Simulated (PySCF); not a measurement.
Substituent effects on chemical shifts

Parent skeleton `[CH3:1][CH2:2][O:3][SiH:4]([OH:5])[SiH2:6][SiH3:7]`; one hydrogen on atom 7 is replaced by X. Hydrogens on one atom are averaged.

Theoretical values (PySCF): geometry from GFN2-xTB, σ from GIAO-PBE0/pcSseg-1. No solvent model, averaged over atoms made equivalent by symmetry, fast rotation or ring inversion, single conformer, no relativistic terms.

Shifts are taken against calculated references (same method and geometry level): ¹³C (186.93 ppm) and ²⁹Si (349.16 ppm) and ¹H (31.72 ppm) against TMS; ¹⁷O (336.08 ppm) against H2O.

Q: Give δ (ppm) for X = PH2, ethynyl, SH, F, Cl, CH3, NH2, OH, CN.

A: 
```
      X                        SMILES    C1    C2    O3    Si4    O5     Si6     Si7  H(C1)  H(C2)
    PH2     CCO[Si@H](O)[SiH2][SiH2]P  19.4  61.6  95.7  -16.2  66.1  -122.1   -89.9   1.31   4.12
ethynyl  C#C[SiH2][SiH2][Si@@H](O)OCC  20.9  59.4  59.3   -7.3  48.3  -132.0  -100.7   1.29   3.89
     SH     CCO[Si@H](O)[SiH2][SiH2]S  20.5  62.0  68.0  -20.2  67.5  -128.6   -56.9   1.38   4.19
      F     CCO[Si@H](O)[SiH2][SiH2]F  20.6  62.1  69.3  -17.3  56.2  -130.0    21.4   1.39   4.22
     Cl    CCO[Si@H](O)[SiH2][SiH2]Cl  18.2  62.0  92.2  -20.7  75.3  -134.2   -21.7   1.37   4.30
    CH3    CCO[Si@@H](O)[SiH2][SiH2]C  20.4  59.0  65.1   -2.9  48.5  -142.1   -75.4   1.33   3.89
    NH2     CCO[Si@H](O)[SiH2][SiH2]N  21.2  61.0  90.8  -10.4  68.8  -126.0   -49.2   1.21   4.03
     OH     CCO[Si@H](O)[SiH2][SiH2]O  20.3  59.0  66.3    2.3  52.5  -141.3   -28.8   1.38   3.93
     CN   CCO[Si@H](O)[SiH2][SiH2]C#N  20.9  61.2  83.7  -17.5  65.5  -133.1  -102.6   1.53   4.19
```

Q: Which position responds most, and to which substituents?

A: Si7: from -102.6 ppm with CN to 21.4 ppm with F.

Experimental scales use liquid or dissolved standards, which lie at an offset from isolated H2O (liquid H2O: subtract about 36 ppm).

Cost: 9 timed runs behind this (PBE0/pcSseg-1 NMR shielding; inputs of 19 to 22 atoms) needed 68 s to 1.9 min of wall time each (median 82 s), on one thread of Arm Neoverse N1 or Intel Xeon at 2.7 GHz. The hosts were shared with other jobs, which can slow a run.
